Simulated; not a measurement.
Program: an electronic-structure code. Geometries: PBE0-D4/def2-TZVP. ΔE: electronic, gas phase. CCSD(T)/CBS is the MP2 limit (def2-TZVPP, def2-QZVPP) plus CCSD(T) − MP2 in def2-TZVPP, frozen cores. This one scheme is used for every species. DFT in def2-TZVPP. B3LYP here is the variant with VWN-RPA as its local correlation; programs differ in this. Each species was taken in one conformer, which may not be the lowest.

Reaction (ligand exchange at the Si–N bond): `CN[SiH](F)OC` + NH₃ → `CO[SiH](N)F` + CH₃NH₂

(1) Is it downhill or uphill in electronic energy at CCSD(T)/CBS, and by how much? (Best estimate.)

(2) What do these levels give: B3LYP-D4, B2PLYP, B3LYP, HF/def2-TZVPP, HF/def2-QZVPP, CCSD/CBS(def2)? (Best estimate.)

Largest T1 diagnostic among the species: 0.011.

Answers

(1) The program gave: Uphill: ΔE = +4.1 kJ/mol.

(2) Computed: B3LYP-D4 4.6, B2PLYP 0.6, B3LYP -2.1, HF/def2-TZVPP -4.7, HF/def2-QZVPP -4.9, CCSD/CBS(def2) 2.7 kJ/mol.

The D4 term adds +6.7 kJ/mol with B3LYP and +4.0 kJ/mol with PBE0; it sums over pairs of atoms, weighted by their polarisabilities, and B3LYP, whose exchange is more repulsive, gets the larger term. In def2-TZVPP, CCSD(T) changes the Hartree–Fock value by +9.3 kJ/mol (the triples alone add +1.5 kJ/mol) and MP2 changes it by +9.9 kJ/mol.

Wall-clock times of runs on species here (4 to 14 atoms): PBE0-D4/def2-TZVPP single point (4 runs), 0.46 to 2.1 s each on 2 to 4 threads, plus one NVIDIA H100 GPU for one of the runs; PBE0-D4/def2-TZVP vibrational analysis (3 runs), 7.5 to 87 s each on 2 to 4 threads. The processor was AMD EPYC 7R13 (where recorded). Some hosts and some GPUs were shared with other jobs. The program was a development build.
